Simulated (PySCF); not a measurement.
The geometry has D5d symmetry (within 0.05 Å) and had no frequency check at the DFT level, so a distortion to lower symmetry isn't ruled out.

Delta-SCF ions had no search for a lower state. Excitations are Tamm–Dancoff values on a coarser integration grid. The basis has no diffuse functions, so Rydberg states are missing or too high.

1,12-(ethynyl)2-para-carborane (charge 0, multiplicity 1)

Method: CAM-B3LYP-D3(BJ)/def2-SVP // PBE0-D3(BJ)/def2-SVP run with PySCF.

The HOMO is -9.41 eV and the dipole moment is 0.00 D. The LUMO comes out as 0.14 eV and the HOMO–LUMO gap is 9.55 eV. The S1 excitation (TDA) is 6.06 eV and the S1 oscillator strength comes out as 0.000. The vertical ionisation energy (Delta-SCF) is 10.09 eV, the total energy comes out as -483.7347 Ha and the cost is around 30 core-minutes (rough).

```xyz
28

C     -0.7403     1.1863     0.6688
B      0.5360     1.5454    -0.4173
B     -0.5362    -1.5455     0.4173
B      1.0186    -0.9030     0.9986
B     -1.0188     0.9029    -0.9985
B      0.8572     0.8420     1.1859
B     -0.4993    -0.2353     1.5956
C      0.7402    -1.1864    -0.6688
B     -0.8574    -0.8420    -1.1858
B      0.4991     0.2352    -1.5955
B      1.6586     0.1975    -0.2455
B     -1.6587    -0.1976     0.2455
C     -1.4270     2.2874     1.2895
C     -2.0040     3.2124     1.8116
H     -2.5166     4.0350     2.2756
H      0.8293     2.6826    -0.6374
H     -0.8295    -2.6826     0.6374
H      1.7645    -1.6109     1.6071
H     -1.7646     1.6108    -1.6071
H      1.3651     1.5091     2.0372
H     -0.8979    -0.2882     2.7207
C      1.4270    -2.2874    -1.2895
C      2.0047    -3.2119    -1.8116
H      2.5174    -4.0343    -2.2758
H     -1.3652    -1.5092    -2.0372
H      0.8978     0.2881    -2.7207
H      2.8321     0.2253    -0.4683
H     -2.8323    -0.2253     0.4684
```
Charge 0, spin multiplicity 1.
